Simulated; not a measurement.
Coulomb parameter of the 5f shell of neutral fermium in the model configuration [Rn] 5f11 7s2 7p1, as a second difference U = [E(n + 0.25) + E(n - 0.25) - 2 E(n)] / (0.25)^2 with all orbitals relaxed. "Bare": the charge of the atom changes with n. "Screened": the 7p shell takes up the change at fixed total charge, which measures U(5f,5f) + U(7p,7p) - 2 U(5f,7p). Method: scalar-relativistic Kohn-Sham, LDA (Slater exchange, Perdew-Wang correlation), spin-unpolarised, spherical densities, finite nucleus; Fermi nuclear charge, rms radius 5.89 fm (estimated from 0.836 A^(1/3) + 0.57 fm); computed with a radial shooting solver on a logarithmic mesh with Libxc functionals.

case,configuration,E - E(n) (eV)
start,[Rn] 5f11 7s2 7p1,0.000
bare +0.25,[Rn] 5f11.25 7s2 7p1,-2.794
bare -0.25,[Rn] 5f10.75 7s2 7p1,3.557
screened +0.25,[Rn] 5f11.25 7s2 7p0.75,-2.457
screened -0.25,[Rn] 5f10.75 7s2 7p1.25,2.873

U(bare) = 12.219 eV, U(screened by 7p) = 6.657 eV, against the Slater integral F0(5f,5f) = 23.183 eV with frozen orbitals. The step up makes a negative ion, whose loosely bound charge lowers the bare value.

Cost: 5 timed runs behind this took 0.16 to 0.18 s of wall time each (median 0.18 s), on one thread (processor not recorded).
